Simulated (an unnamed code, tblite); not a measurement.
Removing an electron: BeMeEt (C₃H₈Be). The state is a singlet with charge 0. Geometry: PBE-D4/def2-SVP. The unnamed code, gas phase; energy differences of separate SCF runs; the oxidised species was run as a doublet alone.

```xyz
12

Be    0.3902    0.6472   -0.2618
C     0.2424    2.1295   -1.0426
H    -0.4262    2.8308   -0.4947
H    -0.1826    2.0269   -2.0663
H     1.2176    2.6531   -1.1594
C     0.5369   -0.8428    0.5223
C    -0.7559   -1.6640    0.7166
H     1.0186   -0.6697    1.5153
H     1.2865   -1.4577   -0.0327
H    -0.5761   -2.6289    1.2385
H    -1.5111   -1.1134    1.3166
H    -1.2402   -1.9111   -0.2518
```

The xTB rows come from tblite.

(1) Estimate orbital energies and vertical ionisation energies at: GFN1-xTB; GFN2-xTB; PBE-D4/def2-TZVP; r2SCAN-D4/def2-TZVP; PBE0-D4/def2-TZVP.

Results:

(1) 
```json
{"level": "GFN1-xTB", "−HOMO (eV)": "11.08", "vertical IE (eV)": "14.17", "−LUMO (eV)": "5.69", "HOMO–LUMO gap (eV)": "5.39"}
{"level": "GFN2-xTB", "−HOMO (eV)": "9.72", "vertical IE (eV)": "12.84", "−LUMO (eV)": "4.80", "HOMO–LUMO gap (eV)": "4.92"}
{"level": "PBE-D4/def2-TZVP", "−HOMO (eV)": "6.24", "vertical IE (eV)": "9.43", "−LUMO (eV)": "0.60", "HOMO–LUMO gap (eV)": "5.64"}
{"level": "r2SCAN-D4/def2-TZVP", "−HOMO (eV)": "6.48", "vertical IE (eV)": "9.50", "−LUMO (eV)": "0.10", "HOMO–LUMO gap (eV)": "6.38"}
{"level": "PBE0-D4/def2-TZVP", "−HOMO (eV)": "7.56", "vertical IE (eV)": "9.73", "−LUMO (eV)": "-0.06", "HOMO–LUMO gap (eV)": "7.62"}
```

Relaxing the oxidised species (PBE-D4/def2-SVP) changes its energy by -0.47 eV at PBE-D4/def2-TZVP, so the adiabatic ionisation energy to this nearest minimum is 8.96 eV. At PBE0-D4/def2-TZVP it is 9.14 eV.   Raw xTB energy differences between charge states are shifted by several eV; the methods need an empirical correction for them.

Wall time of the runs with 12 atoms in the input: PBE0-D4/def2-TZVP single point in the unnamed code (2 runs), 1.1 to 2 s each on 4 threads; PBE-D4/def2-TZVP single point in the unnamed code (3 runs), 1.1 to 1.8 s each on 4 threads; r2SCAN-D4/def2-TZVP single point in the unnamed code (2 runs), 1.8 to 3.5 s each on 4 threads. They ran on Arm Neoverse V2. The hosts were shared, so the times are rough. The unnamed code was a development build.
